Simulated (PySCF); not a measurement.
## Electric field gradients of `[NH3]->[Os+2]1234(<-[C-]#[O+])(<-[C-]#[O+])<-[cH]5[cH]->1[cH]->2[cH-]->3[cH]->45`, [C₇H₈NO₂Os]+

Geometry:
```tsv
atom	x (Å)	y (Å)	z (Å)
Os1	0.098	0.171	-0.426
C2	0.802	1.194	1.427
C3	1.317	-0.145	1.456
C4	0.226	-1.048	1.487
C5	-0.989	-0.270	1.520
C6	-0.627	1.099	1.509
H7	1.389	2.111	1.447
H8	2.372	-0.420	1.436
H9	0.297	-2.134	1.538
H10	-2.004	-0.660	1.595
H11	-1.319	1.942	1.536
C12	1.638	0.101	-1.541
O13	2.615	0.074	-2.131
C14	-0.635	1.581	-1.470
O15	-1.080	2.483	-2.011
N16	-0.904	-1.319	-1.658
H17	-1.893	-1.416	-1.416
H18	-0.486	-2.246	-1.557
H19	-0.878	-1.105	-2.657
```

Total charge +1.

Calculated values (PySCF 2.14 with density-fitted X2C routines): field gradients with picture change, PBE0/pcSseg-1 (x2c-TZVPall-2c with s functions decontracted on Os), two-component X2C with spin–orbit coupling (screened-nuclear two-electron part), gas phase, Gaussian nuclear model, structure from PBE0-D3(BJ)/def2-SVP.

Quadrupole moments (barn): 17O -0.02558, 14N 0.02044.

**Question.** Give Vzz, the asymmetry η and eQq/h.

**Answer.** 
| nucleus | atoms | Vzz (au) | η | eQq/h (MHz) |
| --- | --- | --- | --- | --- |
| 17O | O13/O15 | -0.182 | 0.89 | 1.10 |
| 14N | N16 | -0.349 | 0.01 | -1.67 |

**Question.** What do the heavy atoms' gradients become without picture change?

**Answer.** 
```json
{"atoms": "Os1", "with picture change": "3.131", "without": "2.987"}
```

Vzz in au. Without picture change the untransformed operator acts on decoupled orbitals, whose amplitude near the nucleus is too large, though p and d parts of opposite sign can make the total fall.

The PySCF run behind this (19 atoms in its input) took 21 min of wall time on one thread of Arm Neoverse V1, with a peak memory of 2.6 GiB. The host was shared with other jobs.
